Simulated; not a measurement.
Calculation: the program with PBE-D3(BJ)/def2-SVP. All species are isolated molecules in the gas phase.

Reference species: (HSiO1.5)4 cage, tetrahedron (neutral, multiplicity 1).

| Property | Result |
|---|---|
| HOMO | -7.65 eV |
| dipole moment | 0.00 D |
| HOMO–LUMO gap | 7.44 eV |
| LUMO | -0.21 eV |

After one change: the HOMO rises by 0.33 eV; the dipole moment hardly moves; the HOMO–LUMO gap falls by 0.36 eV; the LUMO drops by 0.03 eV.

**Question.** What was changed between the two runs? The new species is one of these.
A) (HSiO1.5)8 cage, 4-membered prism
B) (HSiO1.5)10 cage, 5-membered prism
C) (HSiO1.5)6 cage, 3-membered prism

**Answer.** B, (HSiO1.5)10 cage, 5-membered prism
